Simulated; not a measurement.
F2+, configuration 1s1.5 2s2 2p3 3s0.5 (fractional occupations, a model configuration). All-electron calculation, scalar-relativistic Kohn-Sham, LDA (Slater exchange, VWN5 correlation), spin-polarised, spherical densities, point nucleus; open shells are filled with parallel spins first. Program: a radial shooting solver on a logarithmic mesh with Libxc functionals.

Radial electron density D(r) = 4 pi r^2 rho(r):

r (bohr)  D(r) (e/bohr)  spin D(r)
0.01431          0.7167      0.225
0.01613          0.8812      0.277
0.01804           1.065      0.334
0.02034           1.298      0.408
0.02293           1.574      0.494
0.02586           1.897      0.596
0.02892           2.246      0.706
0.03261           2.670      0.840
0.03677           3.149      0.991
0.04146           3.678       1.16
0.04637           4.212       1.33
0.05228           4.814       1.52
0.05895           5.429       1.72
0.06646           6.032       1.92
0.07434           6.555       2.09
0.08382           7.038       2.26
0.0945            7.401       2.40
0.1066            7.606       2.50
0.1192            7.626       2.55
0.1344            7.448       2.56
0.1515            7.068       2.53
0.1708            6.516       2.46
0.1911            5.898       2.39
0.2154            5.204       2.33
0.2429            4.574       2.32
0.2739            4.108       2.37
0.3063            3.888       2.49
0.3454            3.917       2.69
0.3894            4.203       2.95
0.4391            4.671       3.23
0.4911            5.164       3.44
0.5537            5.616       3.58
0.6243            5.855       3.57
0.7039            5.786       3.39
0.7873            5.417       3.07
0.8877            4.734       2.61
1.001             3.854       2.07
1.128             2.912       1.54
1.262             2.096       1.11
1.423             1.379      0.744
1.605            0.8695      0.502
1.809            0.5549      0.366
2.024            0.3944      0.304
2.282            0.3068      0.271
2.572            0.2552      0.243
2.9              0.2081      0.205
3.244            0.1594      0.158
3.658            0.1065      0.106
4.124           0.06154     0.0615
4.65            0.03022     0.0302
5.201           0.01323     0.0132
5.864          0.004517    0.00452
6.612          0.001242    0.00124
7.455         0.0002693   0.000269

D(r) has 2 maxima, at r = 0.115, 0.645 bohr, and minima at 0.321 bohr, inside which lie 1.65 electrons.

The run behind this took 0.1 s of wall time on one thread (processor not recorded).
